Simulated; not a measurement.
`N[SiH]([SiH3])Cl` + CH₃SH → `CS[SiH](N)[SiH3]` + HCl  (ligand exchange at the Si–Cl bond)

Isolated molecules relaxed with PBE0-D4/def2-TZVP; ΔE leaves out vibrations. CCSD(T)/CBS adds triple-zeta CCSD(T) − MP2 to the extrapolated MP2 energy (def2 sets, frozen cores). This one scheme is used for every species. DFT in def2-TZVPP. B3LYP here is the variant with VWN-RPA as its local correlation; programs differ in this. One conformer a species, not always the lowest.

```csv
level,ΔE (kcal/mol),difference from CCSD(T)/CBS
PBE-D4,8.8,-1.1
B3LYP-D4,10.2,0.3
ωB97X-V,10.8,0.9
ωB97M-V,10.8,0.9
PBE,10.4,0.5
PBE0,10.8,0.9
SCS-MP2/def2-TZVPP,10.7,0.8
CCSD/def2-TZVPP,10.7,0.8
MP2/def2-QZVPP,9.7,-0.2
MP2/CBS(def2),9.7,-0.2
CCSD(T)/CBS,9.9,0
```

Largest T1 diagnostic among the species: 0.012.

The D4 term adds −2.5 kcal/mol with B3LYP and −1.5 kcal/mol with PBE0; it sums over pairs of atoms, weighted by their polarisabilities, and B3LYP, whose exchange is more repulsive, gets the larger term. In def2-TZVPP, CCSD(T) changes the Hartree–Fock value by −5.0 kcal/mol (the triples alone add −0.8 kcal/mol) and MP2 changes it by −5.2 kcal/mol.

CCSD(T)/CBS has its own doubt, a few kJ/mol and more with outer-core shells, so smaller differences from it don't rank the levels.

Wall-clock times of runs on species here (2 to 14 atoms): B97M-V/def2-TZVPP single point (3 runs), 0.7 to 18 s each on 2 to 4 threads; MP2/def2-QZVPP single point (2 runs), 7 to 33 s each on 2 threads, plus one NVIDIA H100 GPU for one of the runs. They ran on AMD EPYC 7R13 or Intel Xeon 6975P-C (where recorded). Some hosts and some GPUs were shared, and the program was a development build.
